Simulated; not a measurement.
Correlation energies from several functionals, in hartree. Species: Lr2+ [Rn] 5f14 7s1; Zn2+ [Ar] 3d10; F8+ 1s1; Ru3+ [Kr] 4d5; Ar [Ar]. All-electron calculation, non-relativistic Kohn-Sham, r2SCAN, spin-polarised, spherical densities, point nucleus; meta-GGA in the generalised Kohn-Sham scheme. Program: a radial shooting solver on a logarithmic mesh with Libxc functionals. Every spin shell is full or empty, so the densities are truly spherical. Functionals are evaluated on that one density, not self-consistently.

functional     Lr2+     Zn2+         F8+     Ru3+        Ar
PW92        -11.007  -2.5745   -0.048412  -3.9157   -1.4244
VWN5        -11.050  -2.5869   -0.048335  -3.9339   -1.4309
PZ          -11.020  -2.5700   -0.048798  -3.9071   -1.4225
Wigner      -5.4789  -1.5016           0  -2.1032  -0.93022
Chachiyo    -10.898  -2.5358   -0.047980  -3.8583   -1.3986
PBEsol      -7.3782  -1.5566  -0.0087502  -2.4264  -0.81843
LYP         -5.6495  -1.3729           0  -2.0491  -0.75121
P86         -7.4188  -1.5402  -0.0028069  -2.4196  -0.80136
AM05        -10.431  -2.3738   -0.042240  -3.6413   -1.2945
OP (B88)    -5.5724  -1.3354           0  -1.9861  -0.72632
revTPSS     -6.6730  -1.3849           0  -2.1639  -0.72755
SCAN        -6.6959  -1.3650           0  -2.1204  -0.69140
r2SCAN      -6.6983  -1.3718           0  -2.1355  -0.69787

Cost: 5 timed runs behind this needed 0.08 to 0.5 s of wall time each (median 0.24 s), on one thread (processor not recorded).
